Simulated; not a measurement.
Pt LXIII, configuration [Ne] 3s2 3p4 (the NIST ground configuration). All-electron calculation, non-relativistic Kohn-Sham, TPSS, spin-polarised, spherical densities, point nucleus; open shells are filled with parallel spins first (spin-orbit coupling, left out, can overturn this in heavy ions); meta-GGA in the generalised Kohn-Sham scheme; relativity is left out, which matters for an element this heavy. Program: a radial shooting solver on a logarithmic mesh with Libxc functionals.

Normalised radial functions P(r) = r R(r), r in bohr:

```
   r/bohr * 3p up, o 3d up (the largest magnitude, 2.64, reaches the edge; | marks zero, & curves that meet)
0.0009887                             &
 0.001237                             &
 0.001535                             &
 0.001905                             &
 0.002365                             &
 0.002935                             &
 0.003672                             o*
 0.004557                             o*
 0.005656                             o*
 0.007019                             o *
 0.008711                             o  *
   0.0109                             o   *
  0.01353                             o     *
  0.01679                             |o      *
  0.02083                             |o         *
  0.02607                             |  o         *
  0.03235                             |   o          *
  0.04015                             |      o         *
  0.04983                             |         o    *
  0.06185                             |          *  o
  0.07737                             |  *                o
  0.09603                      *      |                       o
   0.1192           *                 |                          o
   0.1479   *                         |                          o
   0.1836  *                          |                      o
   0.2297        *                    |               o
    0.285                *            |        o
   0.3538                        *    |   o
   0.4391                           * |o
   0.5449                             &
```

3p up: eigenvalue -6617.1 eV, 1 radial node at r = 0.0828 bohr, <r> = 0.180 bohr, 90 % of the charge inside 0.265 bohr. 3d up (empty): eigenvalue -6370.7 eV, 0 radial nodes, <r> = 0.154 bohr, 90 % of the charge inside 0.234 bohr.

The calculation behind this took 0.1 s on one thread (processor not recorded).
